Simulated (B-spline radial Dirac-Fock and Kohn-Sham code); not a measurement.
Compton profile of Cm⁸⁺

System: Cm⁸⁺ in the configuration [Xe] 4f14 5d10 5f5 6s2 6p3.

Input file task.json (cfg lists n, l and occupation; rrms is the nuclear radius in fm):

```json
{"items": [{
  "Z": 96,
  "q": 8,
  "cfg": [[1, 0, 2], [2, 0, 2], [2, 1, 6], [3, 0, 2], [3, 1, 6], [3, 2, 10], [4, 0, 2], [4, 1, 6], [4, 2, 10], [4, 3, 14], [5, 0, 2], [5, 1, 6], [5, 2, 10], [5, 3, 5], [6, 0, 2], [6, 1, 3]],
  "A": 247,
  "rrms": 5.8153,
  "do": ["scatter"],
  "s": [0.0, 0.05, 0.1, 0.15, 0.2, 0.25, 0.3, 0.35, 0.4, 0.45, 0.5, 0.6, 0.7, 0.8, 0.9, 1.0, 1.1, 1.2, 1.4, 1.6, 1.8, 2.0, 2.5, 3.0, 3.5, 4.0, 5.0, 6.0],
  "pz": [0, 0.1, 0.14, 0.21, 0.3, 0.44, 0.63, 0.91, 1.3, 1.9, 2.8, 4.0, 5.8, 8.4, 12.0, 17.0, 25.0, 37.0, 53.0, 76.0, 110.0],
  "hv_scatter": [2000, 5000, 8047.8, 10000, 100000, 200000, 500000, 1000000]
}]}
```

Launch: `python xray_run.py task.json out`

Model: the impulse approximation on configuration-average Dirac-Fock orbitals. Program: a radial B-spline solver. pz is in atomic units of momentum; subshell profiles are per electron, for a selection of subshells; open shells are spread over both j values by their weights.

```
  pz   J total   J 3s1/2   J 4d3/2   J 5f7/2   J 6p3/2
   0     7.731    0.0548    0.0549     0.138     0.334
0.14     7.709    0.0548    0.0549     0.138     0.334
0.21     7.682    0.0547    0.0549     0.138     0.334
 0.3     7.631    0.0547    0.0549     0.138     0.333
0.44     7.518    0.0546    0.0549     0.138     0.328
0.63     7.302    0.0545    0.0549     0.138     0.311
0.91     6.890    0.0541    0.0549     0.138     0.259
 1.3     6.262    0.0534    0.0549     0.137     0.156
 1.9     5.464    0.0519    0.0549     0.128    0.0468
 2.8     4.423    0.0488    0.0545    0.0920    0.0254
   4     3.117    0.0433    0.0526    0.0408    0.0134
 5.8     2.158    0.0336    0.0443   0.00798   0.00278
 8.4     1.482    0.0202    0.0248   0.00212   0.00191
  12    0.8540   0.00853   0.00677   0.00179  0.000347
  17    0.4557   0.00430   0.00226  0.000694  0.000250
  25    0.2055   0.00378   0.00181  0.000102  4.61e-05
  37   0.08024   0.00120  0.000513  6.60e-06  1.93e-05
  53   0.03058  0.000174  7.46e-05    < 1e-6  1.02e-05
  76   0.01134  0.000127  6.78e-06    < 1e-6  2.30e-06
 110  0.004020  7.56e-05    < 1e-6    < 1e-6    < 1e-6
```

J(0) = 7.731. The 6s1/2 subshell gives the largest part, 12 %.

Mean momentum ⟨p⟩ by subshell (a.u.): 1s1/2 121, 2s1/2 43.0, 2p1/2 55.5, 2p3/2 43.5, 3s1/2 21.1, 3p1/2 25.1, 3p3/2 21.5, 3d3/2 25.8, 3d5/2 24.8, 4s1/2 11.3, 4p1/2 12.8, 4p3/2 11.3, 4d3/2 12.7, 4d5/2 12.3, 4f5/2 13.5, 4f7/2 13.3, 5s1/2 5.78, 5p1/2 6.22, 5p3/2 5.54, 5d3/2 5.72, 5d5/2 5.51, 5f5/2 4.85, 5f7/2 4.77, 6s1/2 2.77, 6p1/2 2.89, 6p3/2 2.58.

Values without a named source are computed, but for edge energies of neutral atoms, which are taken from tables.
